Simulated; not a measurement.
A set of 12 reactions (ligand exchange), with CCSD(T)/CBS values in kJ/mol:

```tsv
reaction	ΔE
`[F][Ge]([SH])([Cl])[Cl]` + `N=C=O` → `O=C=[N][Ge]([F])([Cl])[Cl]` + H₂S	6.2
`BC=C=C=C` + `N=C(O)[SiH3]` → `B/N=C(/O)[SiH3]` + `C=C=C=C`	-71.7
`SCOBCl` + `O[SiH3]` → `[SiH3]OBCl` + `OCS`	3.5
`[SiH3][SiH2][GeH3]` + `NCN` → `NCN[SiH3]` + `[SiH3][GeH3]`	-36.6
`O=C[SiH](O)S` + CH₃SH → `CS[SiH](O)S` + `C=O`	-78.0
`CSB(F)[SiH3]` + H–F → `FB(F)[SiH3]` + CH₃SH	-68.7
`[AlH2][BH][GeH3]` + `N=C=S` → `S=C=[N][GeH3]` + `[BH2][AlH2]`	-43.7
`O[SiH2]S[SiH](Cl)Cl` + `N[SiH](O)O` → `O[SiH2]N[SiH](O)O` + `S[SiH](Cl)Cl`	-1.2
`CB[SiH2]N` + H–F → `N[SiH2]BF` + CH₄	-132.1
`[NH2][Al]([NH2])[Cl]` + H–F → `[NH2][Al]([NH2])[F]` + HCl	-17.3
`O[Si]1(Cl)BN1` + `BO` → `BO[Si]1(O)BN1` + HCl	8.4
`NB(F)Cl` + CH₃OH → `COB(N)F` + HCl	-38.3
```

Program: an electronic-structure code. Geometries: PBE0-D4/def2-TZVP. ΔE: electronic, gas phase. CCSD(T)/CBS is the MP2 limit (def2-TZVPP, def2-QZVPP) plus CCSD(T) − MP2 in def2-TZVPP, frozen cores. This one scheme is used for every species. Functionals use def2-TZVPP. B3LYP here is the variant with VWN-RPA as its local correlation; programs differ in this. For Ge outer-core shells are correlated without core-valence functions, which leaves a few kJ/mol of doubt a bond. Scalar relativity is left out up to krypton. One conformer a species, not always the lowest.

(1) Give the mean, mean absolute and largest difference (level minus CCSD(T)/CBS, kJ/mol) for: PBE-D4, r2SCAN-D4, PBE0-D4, B3LYP-D4, ωB97X-V, r2SCAN, PBE0, B3LYP, HF/def2-TZVPP, SCS-MP2/def2-TZVPP, CCSD(T)/def2-TZVPP, HF/CBS(def2), MP2/CBS(def2), CCSD/CBS(def2). (Best estimate.)

The largest T1 diagnostic in the set is 0.019, for `N=C=S` (customary mark 0.02).

CCSD(T)/CBS is a level of theory with its own doubt, and the functionals carry their triple-zeta basis error, so these figures describe this set and don't rank the functionals.

## Answers

(1) The calculation gave: 
```tsv
level	mean	mean absolute	largest
PBE-D4	6.9	9.0	19.4
r2SCAN-D4	1.2	4.6	9.5
PBE0-D4	4.4	5.4	12.4
B3LYP-D4	-2.1	3.8	-10.3
ωB97X-V	-1.6	3.1	-10.1
r2SCAN	1.1	5.1	9.6
PBE0	3.6	5.8	11.9
B3LYP	-3.5	6.9	-20.5
HF/def2-TZVPP	-12.7	14.8	-41.3
SCS-MP2/def2-TZVPP	-4.8	5.6	-17.7
CCSD(T)/def2-TZVPP	-2.3	3.2	-6.6
HF/CBS(def2)	-13.7	15.9	-42.5
MP2/CBS(def2)	0.6	4.5	-8.2
CCSD/CBS(def2)	-1.9	2.2	-6.6
```

Wall-clock times of runs on species here (2 to 13 atoms): PBE-D4/def2-TZVPP single point (43 runs), 0.2 to 14 s each on 2 to 4 threads, plus one NVIDIA H100 GPU for 2 of the runs; r2SCAN-D4/def2-TZVPP single point (43 runs), 0.45 to 9.5 s each on 2 to 4 threads, plus one NVIDIA H100 GPU for 2 of the runs; MP2/def2-QZVPP single point (27 runs), 4.3 to 28 s each on 2 to 4 threads, plus one NVIDIA H100 GPU for 3 of the runs; PBE0-D4/def2-TZVP vibrational analysis (34 runs), 1.2 s to 3.2 min each on 2 to 4 threads. They ran on various AMD EPYC, Arm Neoverse and Intel Xeon processors (where recorded). Some hosts and some GPUs were shared, so the times are rough. The program was a development build.
